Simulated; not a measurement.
`COBBr` + H₂S → `COBS` + HBr at 298.15 K and 1 bar (ligand exchange at a B–Br bond).

Computed with an electronic-structure code on PBE0-D4/def2-TZVP structures; ΔE is electronic, products minus reactants. CBS: MP2 limit from def2 TZ/QZ plus the TZ coupled-cluster correction, frozen cores. This one scheme is used for every species. For Br outer-core shells are correlated without core-valence functions, which leaves a few kJ/mol of doubt a bond. Scalar relativity is left out up to krypton. One conformer a species, not always the lowest.

```tsv
species	CCSD(T)/CBS energy (Eh)	H − E (kJ/mol)	S (J/(mol·K))
`COBBr`	-2713.81497	164.5	314.7
H₂S	-398.97279	49.9	205.7
`COBS`	-538.86373	189.5	310.6
HBr	-2573.91920	24.6	198.6
```

H − E and S are ideal-gas, rigid-rotor, harmonic terms from PBE0-D4/def2-TZVP, for one conformer and one mirror image of each species. 1 Eh = 2625.50 kJ/mol, R = 8.31446 J/(mol·K).

Q: By hand: ΔE, ΔH, ΔS and ΔG.

A: ΔE = (-538.86373) + (-2573.91920) − (-2713.81497) − (-398.97279) = 0.00483 Eh = 12.7 kJ/mol. Δ(H − E) = 189.5 + 24.6 − 164.5 − 49.9 = -0.3, so ΔH = 12.4 kJ/mol. ΔS = 310.6 + 198.6 − 314.7 − 205.7 = -11.2 J/(mol·K). ΔG = 12.4 − 298.15 × (-11.2)/1000 = 15.7 kJ/mol.

Q: By hand: the equilibrium constant, and the temperature at which ΔG would vanish if ΔH and ΔS stayed fixed.

A: log₁₀ K = −ΔG/(RT ln 10) = -2.8. ΔH and −TΔS have one sign here, so there is no such temperature.

The number of gas molecules stays the same, so ΔS is small and ΔH decides. A doubt of 5 kJ/mol in ΔE shifts log₁₀ K by 0.9 here. Other conformers and mirror images would add mixing entropy, several J/(mol·K) or more a flexible species. These are equilibria of isolated gas molecules and say nothing of rates. Largest T1 diagnostic: 0.013 (customary marks: 0.02 for closed shells, 0.045 for open ones).

ΔS is within the doubt of such terms, so its sign, and with it that verdict, could turn.

Wall times of runs on species here (2 to 9 atoms): PBE0-D4/def2-TZVP relaxation (4 runs), 0.6 to 24 s each; PBE0-D4/def2-TZVP vibrational analysis (4 runs), 2.9 s to 2 min each. They ran on 2 threads of AMD EPYC 7R13 (where recorded). Some hosts were shared with other jobs. The program was a development build.
